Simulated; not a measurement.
Exchange energies: the exact (Fock) value of the Kohn-Sham orbitals and density-functional approximations, as 100 (|E| - |E exact|)/|E exact|, negative where the magnitude is too small. Species: Pd [Kr] 4d10; Fr4+ [Hg] 6p3; K4+ [Ne] 3s2 3p3; Eu+ [Xe] 4f7 6s1; Tc [Kr] 4d5 5s2. All-electron calculation, non-relativistic Kohn-Sham, exchange-only B88, spin-polarised, spherical densities, point nucleus. Program: a radial shooting solver on a logarithmic mesh with Libxc functionals. Every spin shell is full or empty, so the densities are truly spherical. Functionals are evaluated on that one density, not self-consistently.

functional             Pd      Fr4+       K4+       Eu+        Tc
exact (hartree)  -138.892  -393.245  -31.1342  -230.167  -124.256
LDA                 -4.95     -3.71     -7.72     -4.20     -5.14
B88                 +0.10     +0.02     -0.01     +0.19     +0.06
RPBE                -0.15     -0.26     -0.02     -0.09     -0.18
PW91                +0.07     0.00     -0.14     +0.17     +0.03
WC                  -0.82     -0.64     -1.54     -0.59     -0.89
AM05                -4.59     -3.52     -6.77     -3.94     -4.76
SOGGA               -2.27     -1.79     -3.45     -1.90     -2.38
G96                 +0.41     +0.43     +0.11     +0.55     +0.36
EV93                -0.17     -0.57     +1.06     -0.28     -0.16
APBE                +0.41     +0.19     +0.55     +0.43     +0.39
TPSS                -0.18     -0.48     +0.17     -0.22     -0.19
revTPSS             -0.83     -0.93     -0.53     -0.79     -0.86
SCAN                +0.24     +0.01     +0.26     +0.22     +0.22
MS2                 -0.50     -0.70     +0.04     -0.50     -0.50
Tao-Mo              -0.72     -0.87     -0.22     -0.69     -0.73

Timing: 5 timed runs behind this took 0.11 to 0.29 s of wall time each (median 0.24 s), on one thread (processor not recorded).
